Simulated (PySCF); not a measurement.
## Electronic structure of At⁺ (astatine, charge +1) at the PBE level

Configuration: [Xe] 4f14 5d10 6s1 6p4 6d1, one real determinant (an excited configuration). Computed with PySCF 2.14 in aug-cc-pwCVDZ-PP with ECP60MDF (6s5p4d1f, 48 functions), with a scalar-relativistic core potential.

- Total energy: -261.2591 hartree
- One-electron energy: -442.6381 hartree
- Hartree (Coulomb) energy: 200.4697 hartree
- Exchange-correlation energy: -19.0908 hartree
- ⟨S²⟩: 6.0013
- ⟨L²⟩: 8.003
- Sum of ⟨r⟩: 33.42 bohr
- Sum of ⟨r²⟩: 64.83 bohr²
- Traceless quadrupole moment −½Σ⟨3z² − r²⟩ along its main axis: 1.36 e·bohr²

```tsv
shell	electrons	mean orbital energy (hartree)	spread (hartree)	rms radius, mean of both spins (bohr)
5s α	1	-7.32078	0	0.845
5s β	1	-7.30451	0	0.845
5p α	3	-4.81318	0.01937	0.956
5p β	3	-4.79825	0.01170	0.956
5d α	5	-1.93497	0.02310	1.20
5d β	5	-1.90842	0.01347	1.20
6s α	1	-1.16320	0	2.00
6p α	3	-0.65155	0.03206	2.54
6p β	1	-0.57621	0	2.54
6d α	1	-0.20650	0	3.72
```

⟨L²⟩ = 8.00 against 12 for a pure F term, so this real determinant mixes terms. Energies and moments cover only the electrons outside the core potential. Spin-orbit coupling is strong in this species (close to jj coupling), so the high-spin LS determinant is a model state, not a physical level. The outer electron is Rydberg-like, and this basis confines it to a smaller radius and binds it less than a complete one would.
